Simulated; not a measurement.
```yaml
crystal:
  periodic: [false, false, false]
  atoms:
    - {symbol: N, position_ang: [-0.457206, -1.398216, 0.729071]}
    - {symbol: B, position_ang: [0.591168, -0.397893, 0.621706]}
    - {symbol: O, position_ang: [1.631559, -0.614161, 1.476374]}
    - {symbol: N, position_ang: [0.459082, 0.694015, -0.066164]}
    - {symbol: C, position_ang: [-0.654530, 0.852436, -0.926259]}
    - {symbol: F, position_ang: [-1.835250, 1.391511, -0.410794]}
    - {symbol: H, position_ang: [-0.470733, -2.191455, 1.292071]}
    - {symbol: H, position_ang: [-1.362518, -1.232480, 0.320813]}
    - {symbol: H, position_ang: [2.502354, -0.148095, 1.051744]}
    - {symbol: H, position_ang: [0.989594, 1.476289, -0.044937]}
    - {symbol: H, position_ang: [-1.019110, 0.048146, -1.609663]}
    - {symbol: H, position_ang: [-0.266943, 1.736144, -1.724672]}
basis:
  gaussian: {orbitals: STO-3G, point_charges: [{charge: -1.00, position_ang: [6.161, 0.863, 0.698]}]}
total_charge: -1
magnetization: {spin_polarized: true, initial_magnetization: 5}
hamiltonian: {xc: {name: PBE0}}
```

```sh
$ dft run in.yaml --threads 4 --pin off --events-out ev --progress --plain --max-ram 10444MiB
```

It prints (some lines left out):

```
Functional definition: PBE0
514 factors; integrals over basis functions are off by at most 4.5e-5 eV
mean field evaluation 1: about -9377.5960 eV, gradient 2.8e1 eV
mean field evaluation 2: about -9331.9038 eV, gradient 7.5e1 eV
mean field evaluation 4: about -9386.0854 eV, gradient 1.3e1 eV
mean field evaluation 8: about -9387.7628 eV, gradient 7.6e-1 eV
mean field evaluation 16: about -9387.8531 eV, gradient 1.8e-2 eV
mean field -9387.85303389 eV, -344.9972356802 hartree, gradient 1.5e-5 eV, S^2 8.755358; 4 other end points of the search recorded, 0 dependent functions left out
reference -9387.85305082 eV, -344.9972363023 hartree; 27, 22 occupied and 9, 14 virtual orbitals, 514 factors
Total energy: -9387.85305082 eV, -344.9972363023 hartree
```

In this input the spin is set far too high for this molecule. Self-consistency was reached. The result belongs to that input, not to the molecule as meant.
